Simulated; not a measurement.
Species: the platinum ion Pt4+. Configuration: [Xe] 4f14 5d6.

Method: scalar-relativistic Kohn-Sham, PBE, spin-polarised, spherical densities, finite nucleus; open shells are filled with parallel spins first (spin-orbit coupling, left out, can overturn this in heavy ions); Fermi nuclear charge, rms radius 5.427 fm; computed with a radial shooting solver on a logarithmic mesh with Libxc functionals.

Energy parts (hartree):
total: -18405.8660
kinetic: 20517.5463
electron-nucleus: -45591.3246
Hartree: 7020.4829
exchange-correlation: -352.5706

Orbitals (lengths in bohr, moments of r in powers of bohr; r(max) is where P^2 peaks):
\begin{tabular}{lrrrr}
orbital & occ. & eigenvalue (hartree) & <r> & r(max) \\ \hline
1s up & 1 & -2882.918 & 0.01715 & 0.01062 \\
1s down & 1 & -2882.918 & 0.01715 & 0.01062 \\
2s up & 1 & -508.0589 & 0.07236 & 0.06123 \\
2s down & 1 & -508.0470 & 0.07236 & 0.06123 \\
2p up & 3 & -440.7001 & 0.06523 & 0.05059 \\
2p down & 3 & -440.6904 & 0.06523 & 0.05059 \\
3s up & 1 & -120.7873 & 0.1871 & 0.1726 \\
3s down & 1 & -120.7830 & 0.1871 & 0.1726 \\
3p up & 3 & -101.1608 & 0.1882 & 0.1717 \\
3p down & 3 & -101.1559 & 0.1882 & 0.1717 \\
3d up & 5 & -79.84232 & 0.1704 & 0.1398 \\
3d down & 5 & -79.83378 & 0.1704 & 0.1398 \\
4s up & 1 & -27.43961 & 0.4151 & 0.3899 \\
4s down & 1 & -27.42821 & 0.4151 & 0.3899 \\
4p up & 3 & -20.99982 & 0.4419 & 0.4100 \\
4p down & 3 & -20.98925 & 0.4419 & 0.4100 \\
4d up & 5 & -13.16892 & 0.4682 & 0.4181 \\
4d down & 5 & -13.15658 & 0.4680 & 0.4182 \\
4f up & 7 & -4.46872 & 0.5161 & 0.3850 \\
4f down & 7 & -4.44993 & 0.5139 & 0.3849 \\
5s up & 1 & -5.63880 & 0.9485 & 0.8693 \\
5s down & 1 & -5.55316 & 0.9431 & 0.8656 \\
5p up & 3 & -3.94049 & 1.086 & 0.9754 \\
5p down & 3 & -3.83402 & 1.080 & 0.9698 \\
5d up & 5 & -1.98788 & 1.425 & 1.210 \\
5d down & 1 & -1.86745 & 1.435 & 1.203 \\
5f up & 0 & -0.68718 & 2.994 & 2.588 \\
6s up & 0 & -1.62567 & 2.194 & 2.019 \\
6s down & 0 & -1.54796 & 2.236 & 2.050 \\
6p up & 0 & -1.22872 & 2.607 & 2.407 \\
6p down & 0 & -1.17138 & 2.659 & 2.445 \\
\end{tabular}

The highest occupied level is 5d down at -50.816 eV. Spin moment in Bohr magnetons: 4. The electron density at the nucleus is 2.116e+06 e/bohr^3 (large components only). The spin density at the nucleus is -26.08 e/bohr^3 (1s -0.25, 2s -2.90, 3s 0.12, 4s 3.30, 5s -26.34). For comparison, the ionisation energy in NIST's Atomic Spectra Database is 56 eV (theoretical). In exact Kohn-Sham theory the highest level is minus the ionisation energy, but local and semilocal functionals leave it too shallow, through self-interaction and a potential that decays too fast; potentials with the right tail come closer. Summed over all electrons, <r^2> = 33.42 bohr^2, which gives a Langevin (diamagnetic) susceptibility term of -26.5 x 10^-6 cm^3/mol.

The run behind this took 0.29 s on one thread (processor not recorded).
